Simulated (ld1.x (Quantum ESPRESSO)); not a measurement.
# Building the PAW potential for Tm (Z = 69) (PBE, scalar-relativistic).

| Item | Value |
| --- | --- |
| Element | thulium |
| Generator | ld1.x (Quantum ESPRESSO) 7.5 |
| Type | PAW |
| Functional | PBE |
| Relativity | scalar-relativistic |
| Frozen core | [Xe] |
| Valence charge | 15 |
| Reference configuration | 4f12 5d1 6s2 6p0 |
| Partial waves | 6s (bound): rcut 2.30, rcutus 2.60 bohr; 6s channel at 2.7 Ry: rcut 2.30, rcutus 2.60 bohr; 6p (bound, empty): rcut 3.45, rcutus 4.70 bohr; 6p channel at 1.25 Ry: rcut 3.45, rcutus 4.70 bohr; 5d (bound): rcut 2.75, rcutus 3.70 bohr; 5d channel at 0.2 Ry: rcut 2.75, rcutus 3.70 bohr; 4f (bound): rcut 0.55, rcutus 0.70 bohr; 4f channel at 0.8 Ry: rcut 0.55, rcutus 0.70 bohr |
| Local potential | all-electron potential smoothed inside 3.65 bohr (lloc = -1) |
| Core correction | Bessel-smoothed model core inside 0.45 bohr |
| Augmentation charge | BESSEL, radius 0.40 bohr |

Question: Does the generator finish with these settings?

Answer: No. ld1.x (Quantum ESPRESSO) 7.5 stopped with "run_pseudo: Errors in PS-KS equation": the pseudo-atom solver did not find the valence states with the expected number of nodes, which is the usual sign of a ghost state. Before that it printed "Warning: n=1, l=0 expected 0 nodes, found 1".

Cost: the calculation behind this lasted 0.59 s of wall time on one thread (processor not recorded).
